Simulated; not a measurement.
Species: Eu4+. Configuration: [Xe] 4f4 5d1 (not the ground configuration). Method: non-relativistic Kohn-Sham, PBE, spin-polarised, spherical densities, point nucleus; open shells are filled with parallel spins first (spin-orbit coupling, left out, can overturn this in heavy ions); relativity is left out, which matters for an element this heavy; computed with a radial shooting solver on a logarithmic mesh with Libxc functionals.

Normalised radial functions P(r) = r R(r), r in bohr:

r,4f up
0.0007966,0.0000
0.001063,0.0000
0.001406,0.0000
0.001875,0.0000
0.002481,0.0000
0.003309,0.0000
0.004378,0.0000
0.005839,0.0000
0.007726,0.0000
0.01031,0.0000
0.01363,0.0001
0.01819,0.0003
0.02406,0.0007
0.03209,0.0021
0.04246,0.0055
0.05664,0.0143
0.07494,0.0345
0.09995,0.0795
0.1322,0.1656
0.1764,0.3197
0.2334,0.5427
0.3113,0.8195
0.4151,1.0643
0.5493,1.1674
0.7326,1.0726
0.9694,0.8257
1.293,0.5203
1.711,0.2660
2.282,0.0994
3.019,0.0264
4.026,0.0040
5.327,0.0003

4f up: eigenvalue -67.618 eV, 0 radial nodes, <r> = 0.758 bohr, 90 % of the charge inside 1.24 bohr.

Cost: the calculation behind this took 0.22 s (wall time) on one thread (processor not recorded).
